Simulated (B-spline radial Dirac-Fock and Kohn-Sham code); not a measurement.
Compton profile of Am⁵⁸⁺

System: the Am⁵⁸⁺ ion, [Kr] 4d1.

Level of theory: the impulse approximation on Dirac-Fock orbitals of the configuration average with a finite nucleus; a radial atomic solver. pz is in atomic units of momentum; subshell profiles are per electron, for a selection of subshells; open shells are spread over both j values by their weights.

| pz | J total | J 1s1/2 | J 3p1/2 | J 3p3/2 | J 4d5/2 |
| --- | --- | --- | --- | --- | --- |
| 0 | 1.301 | 0.00706 | 0.0317 | 0.0353 | 0.0473 |
| 0.64 | 1.297 | 0.00706 | 0.0317 | 0.0353 | 0.0473 |
| 0.93 | 1.292 | 0.00705 | 0.0317 | 0.0353 | 0.0473 |
| 1.4 | 1.279 | 0.00705 | 0.0317 | 0.0353 | 0.0473 |
| 2 | 1.255 | 0.00705 | 0.0317 | 0.0353 | 0.0473 |
| 2.8 | 1.211 | 0.00704 | 0.0316 | 0.0352 | 0.0472 |
| 4.1 | 1.110 | 0.00703 | 0.0313 | 0.0347 | 0.0463 |
| 6 | 0.9284 | 0.00699 | 0.0302 | 0.0328 | 0.0416 |
| 8.7 | 0.7025 | 0.00692 | 0.0266 | 0.0275 | 0.0268 |
| 13 | 0.4971 | 0.00677 | 0.0173 | 0.0154 | 0.00693 |
| 18 | 0.3293 | 0.00652 | 0.00760 | 0.00548 | 0.00306 |
| 26 | 0.1640 | 0.00600 | 0.00172 | 0.00170 | 0.00229 |
| 38 | 0.06979 | 0.00507 | 0.00119 | 0.00145 | 0.000564 |
| 56 | 0.02548 | 0.00364 | 0.000702 | 0.000544 | 5.62e-05 |
| 81 | 0.009279 | 0.00214 | 0.000210 | 0.000103 | 3.72e-06 |
| 120 | 0.003010 | 0.000912 | 3.94e-05 | 1.14e-05 | < 1e-6 |

J(0) = 1.301. The 4p3/2 subshell gives the largest part, 20 %.

Mean momentum ⟨p⟩ by subshell (a.u.): 1s1/2 119, 2s1/2 42.1, 2p1/2 54.5, 2p3/2 43.0, 3s1/2 21.2, 3p1/2 25.1, 3p3/2 21.8, 3d3/2 26.0, 3d5/2 25.0, 4s1/2 12.9, 4p1/2 14.5, 4p3/2 13.2, 4d3/2 15.0, 4d5/2 14.7.

Values without a named source are computed, but for edge energies of neutral atoms, which are taken from tables.
